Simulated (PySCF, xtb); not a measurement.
1-fluorosilolane (C₄H₉FSi), SMILES C1C[SiH](CC1)F.

GFN2-xTB (xtb) at its own geometry gives an orbital gap of 5.89 eV and a dipole moment of 1.83 D.

Geometry optimised at B3LYP-D3(BJ)/def2-SVP. One conformer was computed; it need not be the lowest.

Question: What does PBE/def2-TZVP (PySCF) give? (The exact figures need the calculation; the answer reports its results.)

Answer: gap 6.58 eV (levels -6.82 and -0.24 eV), dipole 1.90 D.
